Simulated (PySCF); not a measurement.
One of the candidates below gave these computed data.

All candidates are C7H14.

* 13C NMR: chemical shifts (computed TMS as zero) by class: 140.8 (1 C), 135.8 (1 C), 32.2 (1 C), 29.2 (1 C), 25.4 (2 C), 20.0 (1 C) ppm [GIAO PBE0/pcSseg-1]
* Dipole: 0.37 D [PBE0/pcSseg-1]
* 1H NMR: chemical shifts (computed TMS as zero) by class: 5.25 (1 H), 2.48 (1 H), 1.75 (3 H), 1.74 (3 H), 0.99 (6 H) ppm [GIAO PBE0/pcSseg-1]
* Rotational structure: rotational constants A, B, C: 4.263, 1.359, 1.341 GHz [GFN2-xTB]

The electronic properties come from PySCF, for the isolated species, density fitting. Levels stand in brackets. Isolated species at its GFN2-xTB geometry (one conformer only). Each NMR value is the plain mean over a class of atoms that symmetry, rotation or inversion makes alike.

Question: Which candidate is it?
A. `CC(C)=CC(C)C` (2,4-dimethyl-2-pentene)
B. `CCC1CCCC1` (ethylcyclopentane)
C. `C=C(C)CC(C)C` (2,4-dimethyl-1-pentene)
D. `C1CCCCCC1` (cycloheptane)
E. `CCCC1CCC1` (propylcyclobutane)

Answer: A. It is `CC(C)=CC(C)C`. Numbering: `[CH3:1][C:2]([CH3:3])=[CH:4][CH:5]([CH3:6])[CH3:7]`. Its formula, C7H14, gives 1 degree of unsaturation: 0 rings and 1 π bond in the structure found. 7 carbons fall into 6 classes; from least to most shielded: alkene CH carbon [C4] (140.8 ppm), fully substituted alkene carbon [C2] (135.8 ppm), allylic carbon [C5] (32.2 ppm), allylic carbon [C1] (29.2 ppm), methyl carbon [C6/C7] (25.4 ppm, 2 C), allylic carbon [C3] (20.0 ppm). Hydrogen classes from least to most shielded: 1 H on an alkene CH carbon, C4 (5.25 ppm), 1 H on an allylic carbon, C5 (2.48 ppm), 3 H on an allylic carbon, C1 (1.75 ppm), 3 H on an allylic carbon, C3 (1.74 ppm, a mean of values up to 0.8 ppm apart in this geometry), 6 H on 2 methyl carbons, C6/C7 (0.99 ppm). The optimised geometry has point group Cs and is an asymmetric top.

The others, at the same levels:
- `C=C(C)CC(C)C` fails: its computed 13C shifts are 154.0 (1 C), 118.7 (1 C), 52.7 (1 C), 29.2 (1 C), 24.6 (1 C), 24.2 (2 C) ppm, 1H shifts are 5.10 (1 H), 5.02 (1 H), 1.91 (2 H), 1.80 (3 H), 1.57 (1 H), 0.92 (6 H) ppm and smallest rotational constant is 1.444 GHz (against 1.341 GHz).
- `CCCC1CCC1` fails: its computed 13C shifts are 46.4 (1 C), 36.7 (1 C), 28.4 (2 C), 25.0 (1 C), 17.3 (1 C), 17.3 (1 C) ppm, 1H shifts are 2.19 (1 H), 2.15 (2 H), 1.99 (1 H), 1.83 (1 H), 1.62 (2 H), 1.25 (2 H), 1.15 (2 H), 1.01 (3 H) ppm and rotational constant A is 7.294 GHz (against 4.263 GHz).
- `C1CCCCCC1` fails: it has 1 carbon class against 6; its computed 13C shifts are 31.6 (7 C) ppm, 1H shifts are 1.56 (14 H) ppm and rotational constant A is 3.220 GHz (against 4.263 GHz).
- `CCC1CCCC1` fails: it has 5 carbon classes against 6; its computed 13C shifts are 44.9 (1 C), 35.8 (2 C), 35.0 (1 C), 30.3 (2 C), 16.6 (1 C) ppm, 1H shifts are 1.87 (2 H), 1.62 (2 H), 1.60 (2 H), 1.60 (1 H), 1.30 (2 H), 1.09 (2 H), 1.02 (3 H) ppm and rotational constant A is 5.464 GHz (against 4.263 GHz).

Each candidate is one conformer, not necessarily the lowest. Dipoles, sizes and rotational constants follow the conformer. The torsions of the flexible species, by atom-mapped SMILES:
- `[CH3:1][C:2]([CH3:3])=[CH:4][CH:5]([CH3:6])[CH3:7]`: C2–C4–C5–C6 120°
- `[CH2:1]=[C:2]([CH3:3])[CH2:4][CH:5]([CH3:6])[CH3:7]`: C1–C2–C4–C5 113°, C2–C4–C5–C6 177°
- `[CH3:1][CH2:2][CH2:3][CH:4]1[CH2:5][CH2:6][CH2:7]1`: C1–C2–C3–C4 178°, C2–C3–C4–C5 176°

The conformers of `CCC1CCCC1` aren't listed.

Cost: 7 timed runs behind this (inputs of 21 atoms) needed 21 to 74 s of wall time each (median 46 s), on one thread of Intel Xeon Platinum 8259CL (where recorded). Some hosts were shared with other jobs.
